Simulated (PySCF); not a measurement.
TDDFT excited states: C6H12AsP

C₆H₁₂AsP.
InChI=1S/C6H12AsP/c1-7(2)8-5-3-4-6-8/h3-4H,5-6H2,1-2H3

Method: PySCF, TDDFT CAM-B3LYP/def2-SVPD, vertical, gas phase, core orbitals frozen in the response. One conformer (not necessarily the lowest) at the PBE0-D3(BJ)/def2-SVP geometry, without solvent, vibrations or thermal averaging. The CAM-B3LYP/def2-SVPD calculation is non-relativistic and has no spin–orbit coupling, an omission that weighs most on arsenic.

```
state  E (eV)  λ (nm)       f  |μ| (D)  main configurations (H = HOMO, L = LUMO)
   S1    5.32   233.1   0.281     3.73                                 H→L (92%)
   S2    5.44   228.0   0.040     1.39                               H→L+1 (86%)
   S3    5.92   209.3  0.0053     0.49                               H→L+3 (92%)
   S4    6.23   199.0  0.0045     0.43                               H→L+2 (91%)
   S5    6.28   197.3   0.013     0.74                               H→L+5 (81%)
   S6    6.43   192.9  0.0080     0.57                   H-1→L (76%), H-2→L (8%)
   S7    6.67   185.8   0.025     1.00              H-1→L+1 (51%), H-1→L+3 (34%)
   S8    6.68   185.5   0.012     0.69                  H-2→L (64%), H→L+4 (15%)
   S9    6.73   184.3   0.101     1.99                  H→L+4 (62%), H-2→L (10%)
  S10    7.06   175.7   0.079     1.72   H→L+7 (44%), H-1→L+2 (14%), H-3→L (12%)
```

Triplets (Tamm–Dancoff): T1 4.01 eV, H→L (88%); T2 4.24 eV, H-1→L+3 (64%), H-1→L+1 (16%); T3 4.92 eV, H→L+1 (67%); T4 5.28 eV, H→L+5 (46%), H→L+3 (23%), H-2→L+1 (9%).

The lowest singlet comes at 233 nm (513 kJ/mol) in the ultraviolet; it is strong; its leading configuration is HOMO→LUMO (92%). The lowest level is also the most intense of those listed (f = 0.281). S7/S8 lie within about 0.01 eV of each other. Löwdin shares by element: HOMO arsenic 38%, phosphorus 36%, carbon 10% or more (atoms not listed hold the other 16%); LUMO arsenic 31%, phosphorus 28%, carbon 12% or more (atoms not listed hold the other 29%). The listed states span 1.74 eV, and the widest gap between neighbours is 0.49 eV (S2 to S3). Weighted by f, the mean energy of these states is 5.96 eV. Orbital energies (eV): HOMO-3 -9.46, HOMO-2 -8.99, HOMO-1 -8.44, HOMO -7.20, LUMO 0.89, LUMO+1 1.22, LUMO+2 1.48. All these states lie below the vertical ionisation energy of 7.80 eV (ΔSCF). Only the lowest 10 singlets were computed, as vertical energies without vibronic structure.

Time: 3.1 min of wall time (grids of density and orbitals included); peak memory 1.5 GiB. Hardware: one thread, Intel Xeon Platinum 8488C (x86_64), no GPU (shared host).
